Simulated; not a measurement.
Geometry optimisation, DFT LDA, scalar-relativistic, plane waves, PAW.

input.yaml

```yaml
crystal:
  lattice:
    - [7.398, 0.0, 0.0]
    - [-3.699, 6.406856, 0.0]
    - [0.0, 0.0, 13.0]
  atoms:
    - { symbol: C, position: [0.0, 0.0, 0.0769231] }
    - { symbol: C, position: [0.2222222, 0.1111111, 0.0769231] }
    - { symbol: C, position: [0.0, 0.3333333, 0.0769231] }
    - { symbol: C, position: [0.2222222, 0.4444444, 0.0769231] }
    - { symbol: C, position: [0.0, 0.6666667, 0.0769231] }
    - { symbol: C, position: [0.2222222, 0.7777778, 0.0769231] }
    - { symbol: C, position: [0.3333333, 0.0, 0.0769231] }
    - { symbol: C, position: [0.5555556, 0.1111111, 0.0769231] }
    - { symbol: C, position: [0.3333333, 0.3333333, 0.0769231] }
    - { symbol: C, position: [0.5555556, 0.4444444, 0.0769231] }
    - { symbol: C, position: [0.3333333, 0.6666667, 0.0769231] }
    - { symbol: C, position: [0.5555556, 0.7777778, 0.0769231] }
    - { symbol: C, position: [0.6666667, 0.0, 0.0769231] }
    - { symbol: C, position: [0.8888889, 0.1111111, 0.0769231] }
    - { symbol: C, position: [0.6666667, 0.3333333, 0.0769231] }
    - { symbol: C, position: [0.8888889, 0.4444444, 0.0769231] }
    - { symbol: C, position: [0.6666667, 0.6666667, 0.0769231] }
    - { symbol: C, position: [0.8888889, 0.7777778, 0.0769231] }
    - { symbol: S, position: [0.0713739, 0.2464615, 0.1961538] }
    - { symbol: H, position: [0.2702724, 0.3940863, 0.2115385] }
    - { symbol: H, position: [0.0010313, 0.3794577, 0.2115385] }
basis:
  ecutwfc: 420.0
kpoints:
  mp_grid: { grid: [2, 2, 1] }
hamiltonian:
  xc: lda
scf:
  occupations: { method: fermi_dirac, width: 0.02 }
  lower_state_search: "off"
relax:
  f_tol: 0.03
  max_steps: 60
  adjacent_minimum: "off"
```

Launched with:

```bash
$ dft run input.yaml --threads 1 --pin off --max-ram 3072MiB --backend cpu --events-out ev --progress --plain --runs-dir out
```

Task: Where does it end, and by what steps?

Result: The forces met the threshold. The force dipped under the threshold on the way, but the program's further checks kept it going. Limits of this set-up: slab without dipole correction, no dispersion correction for a molecule that may bind weakly. After 38 steps the energy has fallen by 7.502 eV; S19 moved furthest, 1.82 Å. The start is strongly strained (largest force component 10 eV/Å), so its close contacts needn't be bonds. Parted: C3–S19, C4–S19, C14–S19.

| step | energy less start (eV) | largest force component (eV/Å) | accepted |
| --- | --- | --- | --- |
| 0 | 0.0000 | 9.755 | yes |
| 2 | -4.4604 | 5.380 | yes |
| 4 | -6.2891 | 2.856 | yes |
| 6 | -7.1789 | 1.045 | yes |
| 8 | -7.4210 | 0.460 | yes |
| 10 | -7.3969 | 1.622 | no |
| 12 | -7.4725 | 0.113 | yes |
| 14 | -7.4775 | 0.183 | yes |
| 16 | -7.4834 | 0.057 | yes |
| 18 | -7.4863 | 0.099 | yes |
| 20 | -7.4868 | 0.031 | yes |
| 22 | -7.4880 | 0.205 | yes |
| 24 | -7.4921 | 0.069 | yes |
| 26 | -7.4955 | 0.124 | yes |
| 28 | -7.4969 | 0.024 | yes |
| 30 | -7.4988 | 0.138 | yes |
| 32 | -7.5009 | 0.056 | yes |
| 34 | -7.5016 | 0.038 | yes |
| 36 | -7.5018 | 0.017 | yes |
| 38 | -7.5019 | 0.009 | yes |

```xyz
21
Lattice="7.3980 0.0000 0.0000 -3.6990 6.4069 0.0000 0.0000 0.0000 13.0000" Properties=species:S:1:pos:R:3
C -0.067 0.049 0.834
C 1.154 0.754 0.832
C -1.315 2.181 0.833
C -0.068 2.901 0.829
C -2.545 4.331 0.837
C -1.315 5.041 0.836
C 2.384 0.044 0.835
C 3.631 0.764 0.837
C 1.154 2.195 0.831
C 2.384 2.905 0.837
C -0.068 4.321 0.834
C 1.154 5.026 0.838
C 4.853 0.059 0.839
C 6.083 0.769 0.836
C 3.632 2.185 0.838
C 4.853 2.891 0.836
C 2.384 4.316 0.838
C 3.632 5.036 0.837
S 0.046 1.795 4.303
H 0.910 2.330 3.404
H -0.824 1.489 3.306
```

The run took 3.9 min on 1 thread of Arm Neoverse V1, with other jobs on the host, peak memory 0.63 GiB.
